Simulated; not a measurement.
Values are calculated unless marked as measured or tabulated.
Species: Ta+. Configuration: [Xe] 4f14 5d3 6s1.

Code: a radial shooting solver on a logarithmic mesh with Libxc functionals. Model: scalar-relativistic Kohn-Sham, LDA (Slater exchange, Perdew-Wang correlation), spin-polarised, spherical densities, finite nucleus; open shells are filled with parallel spins first (spin-orbit coupling, left out, can overturn this in heavy ions); Fermi nuclear charge, rms radius 5.3507 fm.

Energy parts (hartree):
| part | energy |
|---|---|
| total | -15592.8347 |
| kinetic | 17121.9851 |
| electron-nucleus | -38494.2132 |
| Hartree | 6085.1566 |
| exchange-correlation | -305.7633 |

Orbitals (lengths in bohr, moments of r in powers of bohr; <r^-3> diverges for s and p1/2; r(max) is where P^2 peaks):
orbital  occ.  eigenvalue (hartree)   r(max)  <r^-3>       <r^4>      <r^2>
1s up       1             -2473.098  0.01169       -   6.221e-07  0.0004794
1s down     1             -2473.097  0.01169       -   6.221e-07  0.0004794
2s up       1             -425.1923  0.06691       -  0.00009407   0.007385
2s down     1             -425.1882  0.06691       -  0.00009407   0.007385
2p up       3             -372.8985  0.05478   18730  0.00007333   0.006087
2p down     3             -372.8950  0.05478   18730  0.00007333   0.006087
3s up       1             -97.58560   0.1888       -    0.003476    0.04805
3s down     1             -97.58399   0.1888       -    0.003476    0.04805
3p up       3             -82.02486   0.1866    4153    0.003722    0.04871
3p down     3             -82.02314   0.1866    4153    0.003722    0.04871
3d up       5             -63.80325   0.1519   537.2    0.002879    0.04041
3d down     5             -63.80049   0.1519   537.2    0.002879    0.04041
4s up       1             -20.07798   0.4290       -     0.08234     0.2380
4s down     1             -20.07424   0.4290       -     0.08232     0.2380
4p up       3             -14.96884   0.4496   961.5      0.1098     0.2710
4p down     3             -14.96497   0.4497   961.5      0.1097     0.2710
4d up       5              -8.42022   0.4614   105.9      0.1640     0.3178
4d down     5              -8.41530   0.4614   105.9      0.1635     0.3175
5s up       1              -2.96746   0.9888       -       2.776      1.368
5s down     1              -2.92738   0.9862       -       2.707      1.352
5p up       3              -1.73943    1.126   132.1       5.725      1.916
5p down     3              -1.68515    1.121   135.3       5.500      1.881
4f up       7              -1.18093   0.4405   17.24      0.7073     0.5258
4f down     7              -1.16970   0.4403   17.36      0.6644     0.5155
6s up       1              -0.46213    2.636       -       153.8      10.13
5d up       3              -0.42236    1.586   5.918       51.14      5.206
6s down     0              -0.38467    2.681       -       191.7      11.12
5d down     0              -0.34281    1.556   6.111       58.28      5.372

The highest occupied level is 5d up at -11.493 eV. For comparison, the ionisation energy in NIST's Atomic Spectra Database is 16.2 eV (semi-empirical). In exact Kohn-Sham theory the highest level is minus the ionisation energy, but local and semilocal functionals leave it too shallow, through self-interaction and a potential that decays too fast; potentials with the right tail come closer. The spin density at the nucleus is 75.12 e/bohr^3 (1s 0.16, 2s -0.47, 3s 0.09, 4s 0.27, 5s -10.41, 6s 85.47). Summed over all electrons, <r^2> = 53.28 bohr^2, which gives a Langevin (diamagnetic) susceptibility term of -42.2 x 10^-6 cm^3/mol. The electron density at the nucleus is 1.389e+06 e/bohr^3 (large components only).

Timing: the run behind this needed 0.25 s of wall time on one thread (processor not recorded).
